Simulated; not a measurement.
Basis sets compared for (Me2Ga-mu-Br)2 (C4H12Br2Ga2). The state is a singlet with charge 0. Geometry r2SCAN-D4/def2-SVP. The program on 4 threads of Arm Neoverse V2 on a shared host; times are rough, and most runs start from earlier orbitals.

Cartesian coordinates in Å:
```
Ga -1.5610 -0.7519 0.2867
C -2.2498 -1.6117 -1.3278
C -2.1869 -0.5300 2.1249
Br -0.8439 1.5779 -0.4575
Ga 1.5613 0.7546 -0.2773
C 2.1568 0.5125 -2.1232
C 2.2798 1.6264 1.3176
Br 0.8451 -1.5650 0.4988
H -2.4065 -2.6884 -1.1550
H -3.2117 -1.1630 -1.6230
H -1.5385 -1.4908 -2.1578
H -2.3259 -1.5112 2.6060
H -3.1494 0.0058 2.1429
H -1.4552 0.0458 2.7101
H 3.1140 -0.0322 -2.1514
H 2.2972 1.4886 -2.6144
H 1.4112 -0.0613 -2.6927
H 1.5867 1.5062 2.1630
H 3.2502 1.1848 1.5948
H 2.4266 2.7030 1.1355
```

The 6-31G sets use Cartesian d functions. B3LYP takes the VWN-RPA correlation.

Binding counts from free atoms (Ga doublet, C triplet, Br doublet, H doublet) in the same basis, without a counterpoise term.

| level | functions | energy (Eh) | HOMO (eV) | LUMO (eV) | binding per atom (eV) | wall time |
| --- | --- | --- | --- | --- | --- | --- |
| HF/STO-3G | 104 | -9047.9426 | -6.74 | 7.26 | – | 1.6 s |
| HF/6-31G | 176 | -9148.5196 | -10.52 | 2.85 | 2.67 | 4.1 s |
| PBE-D4/def2-SVP | 244 | -9155.0314 | -6.24 | -0.60 | 3.66 | 5.5 s |
| B3LYP-D4/6-31G | 176 | -9156.5937 | -7.29 | -0.07 | 3.59 | 7 s |
| PBE0-D4/def2-SVP | 244 | -9155.3341 | -7.51 | 0.18 | 3.64 | 11 s |

(1) Estimate the rows for PBE-D4/def2-TZVP, B3LYP-D4/def2-TZVP, PBE0-D4/def2-TZVP (with forces).

Results:

(1) 
```json
{"level": "PBE-D4/def2-TZVP", "functions": "388", "energy (Eh)": "-9156.3302", "HOMO (eV)": "-6.38", "LUMO (eV)": "-0.86", "binding per atom (eV)": "3.65", "wall time": "10 s"}
{"level": "B3LYP-D4/def2-TZVP", "functions": "388", "energy (Eh)": "-9158.1056", "HOMO (eV)": "-7.36", "LUMO (eV)": "-0.23", "binding per atom (eV)": "3.59", "wall time": "27 s"}
{"level": "PBE0-D4/def2-TZVP (with forces)", "functions": "388", "energy (Eh)": "-9156.6238", "HOMO (eV)": "-7.59", "LUMO (eV)": "0.02", "binding per atom (eV)": "3.62", "wall time": "45 s"}
```
